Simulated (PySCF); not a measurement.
Here is a job for PySCF.
```python
from pyscf import gto, scf, dft

mol = gto.M(
    atom='''
C     2.308532   -0.061247    0.288123
Se    0.877681   -0.006989   -0.816753
Se   -0.882785    0.339849    0.721176
C    -2.061106   -1.095889    0.080107
H     3.258779    0.252269   -0.099552
H     2.262445   -0.591765    1.221365
H    -3.001066   -1.000311    0.616306
H    -2.225836   -0.974691   -0.987156
H    -1.605355   -2.059927    0.289275
''',
    basis='6-31g**',
    charge=0,
    spin=1,
    verbose=4,
)

mf = dft.UKS(mol)
mf.xc = 'r2scan'
mf = mf.density_fit(auxbasis='def2-universal-jkfit')
mf.kernel()
mf.analyze()
```

### Question
Give the number of basis functions at the level DF-R2SCAN/6-31G** (PySCF).

### Answer
117

### Question
What is the computed total energy (DF-R2SCAN/6-31G**)?

### Answer
-4881.6003 Eh

### Question
Predict the <S^2> from DF-R2SCAN/6-31G**.

### Answer
0.767

### Question
Estimate the HOMO energy that DF-R2SCAN/6-31G** returns for this input.

### Answer
-4.35 eV

### Question
Give the nuclear repulsion energy at the level DF-R2SCAN/6-31G**.

### Answer
524.1680 Eh

These values belong to the state on which the SCF converged, which isn't shown to be the lowest.
